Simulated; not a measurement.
Born–Oppenheimer molecular dynamics of ClF2H5Sn (9 atoms, charge 0, multiplicity 1). It starts at the highest image of a converged band, a first-order saddle point between two minima.

Computed with RKS revPBE-D4/def2-SVP.

```
ensemble                      : NVE (velocity Verlet)
time step                     : 0.5 fs
steps asked                   : 200
starting velocities drawn for : 100 K
seed                          : 9802
```

First frame:

```xyz
9
Properties=species:S:1:pos:R:3
Sn -1.104 -0.809 -0.064
Cl 1.588 -0.913 0.670
H -0.640 -2.285 -0.826
H -1.409 -0.735 1.629
H -2.484 -0.191 -0.930
H 0.716 1.491 -0.343
F -0.277 1.097 -0.738
H 1.859 0.626 0.453
F 1.751 1.719 0.148
```

Problem. What does the run give?

Solution. All steps were run.

* steps done: 200
* time covered: 100 fs
* mean temperature over the second half: 241 K
* spread of the potential energy over the second half: 6.6 meV per atom
* mean potential energy of the second half above the start: -14.2 meV per atom

The conserved energy stayed within 0.031 meV per atom of its start (net change 0.019 meV per atom), so the integration is sound. The kinetic energy rose, since the run started high on the potential surface and went downhill. It ends in pieces (ClH + FH + FH3Sn), so much of that is their flight and rotation, not heat. A run of 0.1 ps of so small a system gives no equilibrium averages. The orbitals stay closed-shell, which can raise the energy where a bond breaks towards radicals; this wasn't checked here.

Problem. What happens to the structure?

Solution. Between its relaxed ends the band would form Sn1–F7, Cl2–H8, H6–F9 and break Sn1–Cl2, H6–F7, H8–F9. These pairs go: Sn1–F7 2.18 → 2.06 Å, Cl2–H8 1.58 → 1.35 Å, H6–F9 1.17 → 0.98 Å, Sn1–Cl2 2.79 → 3.35 Å, H6–F7 1.14 → 1.51 Å, H8–F9 1.14 → 1.74 Å. In the last frame they stand as after the step (other bonds may differ from the relaxed reactants and products). It ends as ClH + FH + FH3Sn. Pairs count as bonded within 1.25 times the sum of covalent radii (0.12 Å more for H–H). Another seed would give other details.

Problem. How do temperature and energy run in time?

Solution. 
```
time (fs)  T (K)  potential energy less start (eV)  conserved less start (meV/atom)
        0    100                             0.000                             0.00
        3     64                             0.033                             0.02
        6     37                             0.057                             0.03
        9     51                             0.045                             0.01
       12     41                             0.053                             0.02
       15     53                             0.043                             0.02
       18     78                             0.020                             0.01
       21     52                             0.043                             0.02
       24     49                             0.047                             0.03
       27     74                             0.023                             0.01
       30     64                             0.032                             0.02
       33     59                             0.037                             0.02
       36     80                             0.018                             0.01
       39     72                             0.026                             0.02
       42     89                             0.011                             0.02
       45    132                            -0.029                             0.01
       48    135                            -0.032                             0.02
       51    131                            -0.028                             0.02
       54    144                            -0.040                             0.01
       57    136                            -0.033                             0.02
       60    152                            -0.047                             0.02
       63    194                            -0.085                             0.01
       66    219                            -0.108                             0.02
       69    233                            -0.121                             0.02
       72    254                            -0.139                             0.01
       75    253                            -0.139                             0.02
       78    251                            -0.136                             0.02
       81    269                            -0.152                             0.02
       84    288                            -0.170                             0.02
       87    299                            -0.180                             0.02
       90    324                            -0.203                             0.01
       93    327                            -0.205                             0.02
       96    316                            -0.195                             0.02
       99    310                            -0.189                             0.02
```

The run took 5.4 min on 2 threads of Arm Neoverse V1 (shared host), peak memory 0.13 GiB.
